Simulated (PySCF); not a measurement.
Isomers of C2H2N2. Isolated molecules, 0 K electronic values unless said otherwise. Strings in code marks are SMILES.

The HOMO from two functionals at the same geometries (B3LYP-D3(BJ)/def2-TZVP), both in PySCF: PBE-D3(BJ)/def2-TZVP and B3LYP-D3(BJ)/def2-TZVP. B3LYP has the VWN-RPA correlation part, as in Gaussian. 

```csv
species,PBE-D3(BJ)/def2-TZVP (eV)
`C=NC#N`,-7.16
`N=C=C=N`,-5.09
`[H]/N=c1\cn1`,-6.01
```

What does B3LYP-D3(BJ)/def2-TZVP give for each?


- `C=NC#N`: -8.34
- `N=C=C=N`: -6.14
- `[H]/N=c1\cn1`: -7.22
Over these rows, drawn at random from the members with no instability flagged (it was tested for open shells, ions and some series alone), PBE minus B3LYP-D3(BJ): mean +1.14 eV, from +1.05 eV to +1.21 eV.
